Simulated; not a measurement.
Reactions of C$_{2}$H$_{3}$FSn, SMILES `C#[C][SnH2][F]`.

Gas-phase electronic energies from the program, PBE0-D4/def2-TZVP geometries. CBS: MP2 limit from def2 TZ/QZ plus the TZ coupled-cluster correction, frozen cores. This one scheme is used for every species. Functionals use def2-TZVPP. No spin–orbit coupling; open shells (•) take unrestricted orbitals. Elements past krypton have def2 core potentials. For Br, I, Sn outer-core shells are correlated without core-valence functions, which leaves a few kJ/mol of doubt a bond. Scalar relativity is left out up to krypton. Each species was taken in one conformer, which may not be the lowest.

```csv
reaction,HF/CBS(def2) (kJ/mol),ωB97M-V (kJ/mol),MP2/CBS(def2) (kJ/mol),CCSD/CBS(def2) (kJ/mol)
`C#[C][SnH2][F]` + `[SiH3]`• → `C#[C][SnH][F]`• + SiH₄,-64,-78,-64,-66
`C#[C][SnH2][F]` + HI → `[F][SnH2][I]` + `C#C`,-101,-94,-105,-100
`C#[C][SnH2][F]` + `O[SiH2]F` → `C#C[SiH](O)F` + `[F][SnH3]`,-25,-29,-21,-23
`C#[C][SnH2][F]` + `F[C](F)F`• → `C#[C][SnH][F]`• + `FC(F)F`,-117,-145,-141,-137
`C#[C][SnH2][F]` + `[NH2][SnH2][OH]` → `C#C[O][SnH2][NH2]` + `[F][SnH3]`,68,64,86,82
`C#[C][SnH2][F]` + HBr → `[F][SnH2][Br]` + `C#C`,-99,-90,-91,-92
`C#[C][SnH2][F]` + `OC(F)(F)F` → `[F][SnH2][O]C(F)(F)F` + `C#C`,-23,-25,-24,-26
```

(1) Give the CCSD(T)/CBS values in the same order. (Best estimate.)

Largest T1 diagnostic: 0.018, for `C#[C][SnH][F]`•.

Results:

(1) The program gave: -66, -98, -23, -138, 82, -90, -26 kJ/mol.

Wall-clock times of runs on species here (2 to 10 atoms): PBE0-D4/def2-TZVPP single point (18 runs), 0.35 to 6.5 s each; PBE0-D4/def2-TZVP vibrational analysis (16 runs), 3.5 s to 3.2 min each. They ran on 2 to 4 threads of various AMD EPYC and Arm Neoverse processors (where recorded). Some hosts were shared with other jobs. The program was a development build.
